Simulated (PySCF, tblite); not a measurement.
Isomers of C6H16N2Si, one GFN2-xTB conformer each. Single-point energies are computed at PBE0/pcSseg-1 (PySCF, gas phase, no added dispersion term), electronic only.

Question: Rank them by PBE0/pcSseg-1 energy, lowest first (kJ/mol).
A. `[CH3:1][NH:2][N:3]([CH:4]1[CH2:5][CH2:6]1)[SiH:7]([CH3:8])[CH3:9]` with C1–N2–N3–C4 64°, N2–N3–C4–C5 61°, N2–N3–Si7–C8 -40°
B. `[CH2:1]=[CH:2][N:3]([CH2:4][CH:5]([CH3:6])[CH3:7])[NH:8][SiH3:9]` with C1–C2–N3–C4 -164°, C2–N3–C4–C5 67°, N3–C4–C5–C6 63°, C2–N3–N8–Si9 92°
C. `[CH3:1][C:2]([CH3:3])([CH3:4])[C@H:5]1[CH2:6][NH:7][SiH2:8][NH:9]1` with C2–C5–C6–N7 158°, C5–C6–N7–Si8 -31°, C6–N7–Si8–N9 14°, N7–Si8–N9–C5 8°
D. `[CH3:1][CH2:2][N:3]1[CH2:4][CH2:5][C@H:6]([SiH3:7])[N:8]1[CH3:9]` with C1–C2–N3–C4 -73°, C2–N3–C4–C5 -135°, N3–C4–C5–C6 26°, C4–C5–C6–Si7 85°, C5–C6–N8–C9 -91°
E. `[CH3:1][N:2]([NH:3][CH:4]1[CH2:5][CH2:6]1)[SiH:7]([CH3:8])[CH3:9]` with C1–N2–N3–C4 88°, N2–N3–C4–C5 96°, C1–N2–Si7–C8 161°
F. `[CH2:1]=[C:2]([SiH2:3][NH2:4])[N:5]([CH3:6])[CH2:7][CH2:8][CH3:9]` with C1–C2–Si3–N4 -123°, C2–Si3–N4–H 178° and 44°, C1–C2–N5–C6 -159°, C2–N5–C7–C8 -78°, N5–C7–C8–C9 177°
G. `[CH2:1]=[CH:2][N:3]([SiH3:4])[NH:5][C:6]([CH3:7])([CH3:8])[CH3:9]` with C1–C2–N3–Si4 -174°, C2–N3–N5–C6 104°
H. `[CH3:1][Si:2]([CH3:3])([CH3:4])[N:5]1[CH2:6][CH2:7][CH2:8][NH:9]1` with Si2–N5–C6–C7 105°, N5–C6–C7–C8 14°, C6–C7–C8–N9 9°, C7–C8–N9–N5 -30°

Answer: C (0.0), H (53.0), F (115.8), A (188.9), E (205.5), B (227.0), G (229.1), D (254.6).

As drawn, the lowest has an N–H bond and a quaternary carbon, which the highest lacks; the highest has an N–N linkage and an Si–C bond, which the lowest lacks. Neighbours about 10 kJ/mol apart or less (C=CN(CC(C)C)N[SiH3] and C=CN([SiH3])NC(C)(C)C) can change places with a better method, another conformer or zero-point energy. GFN2-xTB itself gives, in the same order: 0.0, 201.5, 185.6, 265.5, 270.5, 197.8, 192.6, 193.2. Both levels put the same isomer lowest; measured from each level's own lowest isomer, the values differ by up to 148.5 kJ/mol (C[Si](C)(C)N1CCCN1: 201.5 against 53.0).

Q: Which frontier levels, dipoles and rotational constants go with these structures?

A: 
| SMILES | HOMO (eV, PBE0/pcSseg-1) | LUMO (eV) | dipole (D) | A, B, C (MHz) |
| --- | --- | --- | --- | --- |
| CC(C)(C)[C@H]1CN[SiH2]N1 | -6.43 | 0.72 | 0.58 | 2582, 917.7, 812.1 |
| C[Si](C)(C)N1CCCN1 | -6.28 | 0.97 | 1.63 | 2008, 1007, 933.8 |
| C=C([SiH2]N)N(C)CCC | -5.49 | 0.31 | 1.16 | 2894, 670.3, 597.2 |
| CNN(C1CC1)[SiH](C)C | -6.21 | 1.35 | 1.52 | 1594, 1186, 774.8 |
| CN(NC1CC1)[SiH](C)C | -5.88 | 1.24 | 1.16 | 1678, 1002, 839.2 |
| C=CN(CC(C)C)N[SiH3] | -5.61 | 0.59 | 1.29 | 1973, 775.2, 659.2 |
| C=CN([SiH3])NC(C)(C)C | -5.75 | 0.46 | 1.79 | 1682, 1137, 811.8 |
| CCN1CC[C@H]([SiH3])N1C | -5.62 | 0.86 | 1.04 | 1762, 1037, 914.7 |

Q: What happens when harmonic zero-point energies from GFN2-xTB frequencies are added?

A: 
| SMILES | ZPE (kJ/mol) | electronic (kJ/mol) | with ZPE (kJ/mol) |
| --- | --- | --- | --- |
| CC(C)(C)[C@H]1CN[SiH2]N1 | 564.2 | 0.0 | 0.0 |
| C[Si](C)(C)N1CCCN1 | 568.1 | 53.0 | 56.9 |
| C=C([SiH2]N)N(C)CCC | 554.3 | 115.8 | 105.9 |
| CNN(C1CC1)[SiH](C)C | 557.9 | 188.9 | 182.6 |
| CN(NC1CC1)[SiH](C)C | 557.7 | 205.5 | 198.9 |
| C=CN(CC(C)C)N[SiH3] | 546.9 | 227.0 | 209.7 |
| C=CN([SiH3])NC(C)(C)C | 547.5 | 229.1 | 212.4 |
| CCN1CC[C@H]([SiH3])N1C | 553.6 | 254.6 | 244.0 |

The zero-point energies span 21.2 kJ/mol. The order is unchanged.

Wall-clock times with 25 atoms in the input, where recorded: PBE0/pcSseg-1 NMR shielding in PySCF (8 runs), 30 s to 4 min each. They ran on one thread of various AMD EPYC, Arm Neoverse and Intel Xeon processors (where recorded). Each time covers all that its run computed. Some hosts were shared with other jobs, which can slow a run.
